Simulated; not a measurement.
Ra II, 87 electrons, occupied as [Rn] 5f0.5 7s0.5 (fractional occupations, a model configuration).

All-electron calculation, Dirac Kohn-Sham, LDA (Slater exchange, Perdew-Wang correlation), spin-unpolarised, spherical densities, finite nucleus; open shells are shared between the two j in proportion to 2j + 1; Fermi nuclear charge, rms radius 5.7211 fm. Program: a radial shooting solver on a logarithmic mesh with Libxc functionals.

Energy parts (eV):
| part | energy |
|---|---|
| total | -680980.52 |
| kinetic | 814558.12 |
| electron-nucleus | -1740575.43 |
| Hartree | 256695.96 |
| exchange-correlation | -11659.17 |

Orbitals (lengths in bohr, moments of r in powers of bohr; <r^-3> diverges for s and p1/2; r(90%) holds 90 % of the orbital's charge):
| orbital | occ. | eigenvalue (eV) | <r^-3> | <1/r> | <r^2> | r(90%) | small-component weight |
|---|---|---|---|---|---|---|---|
| 1s1/2 | 2 | -103827.3 | - | 113.3 | 0.0002968 | 0.0269 | 1.15e-01 |
| 2s1/2 | 2 | -19069.13 | - | 28.39 | 0.004404 | 0.0954 | 2.68e-02 |
| 2p1/2 | 2 | -18380.56 | - | 28.38 | 0.003058 | 0.0829 | 2.70e-02 |
| 2p3/2 | 4 | -15308.80 | 30060 | 21.64 | 0.004228 | 0.0957 | 2.32e-02 |
| 3s1/2 | 2 | -4732.762 | - | 10.37 | 0.02848 | 0.232 | 9.13e-03 |
| 3p1/2 | 2 | -4416.110 | - | 10.29 | 0.02567 | 0.224 | 9.10e-03 |
| 3p3/2 | 4 | -3717.046 | 7311 | 8.519 | 0.03187 | 0.248 | 7.99e-03 |
| 3d3/2 | 4 | -3199.895 | 1295 | 8.425 | 0.02406 | 0.223 | 7.88e-03 |
| 3d5/2 | 6 | -3054.782 | 1022 | 8.051 | 0.02572 | 0.229 | 7.60e-03 |
| 4s1/2 | 2 | -1163.672 | - | 4.438 | 0.1338 | 0.493 | 3.25e-03 |
| 4p1/2 | 2 | -1022.447 | - | 4.332 | 0.1341 | 0.498 | 3.16e-03 |
| 4p3/2 | 4 | -844.2212 | 1877 | 3.717 | 0.1631 | 0.548 | 2.73e-03 |
| 4d3/2 | 4 | -614.8825 | 308.4 | 3.533 | 0.1649 | 0.561 | 2.52e-03 |
| 4d5/2 | 6 | -581.7610 | 237.0 | 3.401 | 0.1744 | 0.577 | 2.41e-03 |
| 4f5/2 | 6 | -281.2196 | 56.33 | 3.112 | 0.1749 | 0.602 | 2.07e-03 |
| 4f7/2 | 8 | -272.9836 | 53.00 | 3.063 | 0.1800 | 0.610 | 2.03e-03 |
| 5s1/2 | 2 | -246.2232 | - | 1.930 | 0.5998 | 1.04 | 9.88e-04 |
| 5p1/2 | 2 | -193.4531 | - | 1.817 | 0.6622 | 1.10 | 8.99e-04 |
| 5p3/2 | 4 | -154.0788 | 411.9 | 1.591 | 0.8112 | 1.21 | 7.56e-04 |
| 5d3/2 | 4 | -77.2892 | 52.93 | 1.352 | 1.094 | 1.44 | 5.68e-04 |
| 5d5/2 | 6 | -71.7138 | 40.01 | 1.303 | 1.166 | 1.48 | 5.37e-04 |
| 6s1/2 | 2 | -40.1623 | - | 0.7849 | 3.152 | 2.40 | 2.18e-04 |
| 6p1/2 | 2 | -26.2001 | - | 0.6809 | 4.132 | 2.78 | 1.66e-04 |
| 6p3/2 | 4 | -20.5207 | 57.15 | 0.5903 | 5.323 | 3.16 | 1.29e-04 |
| 7s1/2 | 0.5 | -7.8536 | - | 0.2919 | 20.77 | 6.20 | 3.38e-05 |
| 5f5/2 | 0.214286 | -2.3643 | 1.135 | 0.4217 | 23.46 | 7.85 | 7.37e-05 |
| 5f7/2 | 0.285714 | -2.2248 | 0.8725 | 0.3756 | 29.21 | 8.69 | 6.02e-05 |

The highest occupied level is 5f7/2 at -2.225 eV. The density falls to 0.001 e/bohr^3 at r = 4.55 bohr. Summed over all electrons, <r^2> = 82.67 bohr^2, which gives a Langevin (diamagnetic) susceptibility term of -65.5 x 10^-6 cm^3/mol.

Cost: the run behind this needed 0.2 s of wall time on one thread (processor not recorded).
